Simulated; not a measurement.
Ca+, configuration [Ar] 4s1. All-electron calculation, non-relativistic Kohn-Sham, B86b exchange with PBE correlation, spin-polarised, spherical densities, point nucleus; open shells are filled with parallel spins first. Program: a radial shooting solver on a logarithmic mesh with Libxc functionals.

Local quantities along the radius. ELF = 1/(1 + alpha^2) is the electron localisation function; alpha = (tau - tau_W)/tau_unif compares the Pauli kinetic energy density with that of the uniform gas (summed over spins); -r V(r) is the screened charge that the Kohn-Sham potential of spin up presents (atomic units); r v_xc is r times the local exchange-correlation potential of spin up (hartree bohr); 4 pi r^2 rho is in e/bohr.

r (bohr),ELF,alpha,-r V(r),r v_xc,4 pi r^2 rho
0.00252,1.000,0.01219,19.88,-0.07938,0.3844
0.003281,1.000,0.01270,19.83,-0.09170,0.6322
0.004307,1.000,0.01342,19.76,-0.1079,1.045
0.005608,1.000,0.01439,19.68,-0.1278,1.682
0.007361,1.000,0.01582,19.57,-0.1535,2.702
0.009585,1.000,0.01785,19.43,-0.1842,4.192
0.01258,1.000,0.02101,19.23,-0.2227,6.407
0.01638,0.999,0.02586,18.99,-0.2668,9.336
0.0215,0.999,0.03423,18.67,-0.3186,13.12
0.028,0.998,0.04890,18.28,-0.3731,17.20
0.03675,0.994,0.07893,17.77,-0.4290,21.02
0.04786,0.980,0.1435,17.17,-0.4768,23.22
0.06282,0.913,0.3085,16.41,-0.5113,22.94
0.0818,0.662,0.7138,15.55,-0.5274,20.39
0.1065,0.325,1.442,14.53,-0.5307,17.60
0.1398,0.275,1.623,13.35,-0.5525,17.48
0.182,0.524,0.9533,12.14,-0.6874,20.86
0.2389,0.786,0.5216,10.80,-0.8229,24.37
0.3111,0.854,0.4141,9.441,-0.8741,22.67
0.4084,0.725,0.6165,8.052,-0.8141,15.09
0.5318,0.201,1.997,6.745,-0.6975,7.930
0.698,0.171,2.205,5.480,-0.6679,6.082
0.9089,0.737,0.5970,4.512,-0.9066,7.544
1.193,0.880,0.3698,3.523,-0.9808,7.081
1.553,0.786,0.5222,2.733,-0.8802,4.178
2.039,0.324,1.443,2.176,-0.7140,1.589
2.655,0.155,2.336,1.839,-0.5915,0.6174
3.457,0.774,0.5403,1.785,-0.6760,0.3805
4.538,0.994,0.07662,1.569,-0.5378,0.1950
5.909,1.000,0.01281,1.449,-0.4431,0.05529
7.756,1.000,0.002128,1.320,-0.3197,0.006602
10.1,1.000,0.0003641,1.164,-0.1636,0.0003001

On this mesh the ELF has minima near r = 0.12, 0.61, 2.7 bohr, which separate the shells, and maxima near 0.31 (0.85), 1.2 (0.88).

Self-consistent cycle (total energy in hartree, residual of the potential): 1: -677.126009, 2e+00; 2: -677.266119, 1e+00; 3: -677.333137, 2e-01; 4: -677.334210, 2e-02; 5: -677.334239, 6e-03; 6: -677.334243, 2e-04; 7: -677.334243, 4e-05; 8: -677.334243, 5e-05; 9: -677.334243, 4e-07; 10: -677.334243, 2e-07; 11: -677.334243, 1e-07; 12: -677.334243, 2e-08; 13: -677.334243, 8e-10.

The calculation behind this took 0.15 s on one thread (processor not recorded).
